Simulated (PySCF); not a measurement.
## Electric field gradients and quadrupole coupling constants

C3H2ClNSe.
SMILES with atom numbers: `[Cl:1][c:2]1[cH:3][cH:4][se:5][n:6]1` (hydrogens: H7 on C3; H8 on C4)

Geometry (PBE0-D3(BJ)/def2-SVP, Å), atoms numbered from 1 in this order:
```
atom  x, y, z in Å
Cl1    3.8486    0.1059   -0.2432
C2     2.1951    0.6061   -0.2868
C3     1.1517   -0.3114    0.0740
C4    -0.0776    0.2685   -0.0249
Se5    0.1134    2.0202   -0.5902
N6     1.9051    1.8163   -0.6488
H7     1.3401   -1.3388    0.3846
H8    -1.0431   -0.1925    0.1858
```

Field gradients from the PBE0/pcSseg-1 density (PySCF, non-relativistic), principal values in atomic units, ordered |Vxx| ≤ |Vyy| ≤ |Vzz|:

| atom | Vxx | Vyy | Vzz |
| --- | --- | --- | --- |
| Cl1 | -1.7496 | -2.2045 | 3.9541 |
| N6 | 0.2126 | 0.6536 | -0.8663 |

Problem. Find the asymmetry η = (Vxx − Vyy)/Vzz and the couplings χ = eQV/h (234.96 MHz × Q in barn × V in au), with Q(35Cl) = −0.0817 b, Q(14N) = 0.02044 b.

Solution. 
```json
{"atom": "Cl1", "environment": "aryl chlorine", "nucleus": "35Cl", "η": "0.12", "χzz (MHz)": "-75.91", "χxx (MHz)": "33.59", "χyy (MHz)": "42.32"}
{"atom": "N6", "environment": "pyridine-type nitrogen", "nucleus": "14N", "η": "0.51", "χzz (MHz)": "-4.160", "χxx (MHz)": "1.021", "χyy (MHz)": "3.139"}
```

Problem. What is Vzz at Cl1 in SI units (1 au = 9.71736 × 10²¹ V/m²)?

Solution. 3.9541 au = 38.424 × 10²¹ V/m².

Problem. And the gradient at the other heavy atoms, for which no coupling is worked out here?

Solution. 
```json
{"atom": "C2", "environment": "aromatic C–Cl carbon", "Vzz (au)": "-0.281", "η": "0.43"}
{"atom": "C3", "environment": "aromatic CH carbon", "Vzz (au)": "0.184", "η": "0.56"}
{"atom": "C4", "environment": "aromatic CH carbon", "Vzz (au)": "-0.279", "η": "0.48"}
{"atom": "Se5", "environment": "selenium bonded to C and N", "Vzz (au)": "4.893", "η": "0.85"}
```

Geometry: PBE0-D3(BJ)/def2-SVP; no solvent, vibrations or thermal averaging. The calculation is non-relativistic, for selenium too. A larger basis could move these couplings by a tenth or more.

The run behind these numbers computed NMR shieldings as well. Time: 14 s wall. Hardware: one thread of an Arm Neoverse V2, shared host.
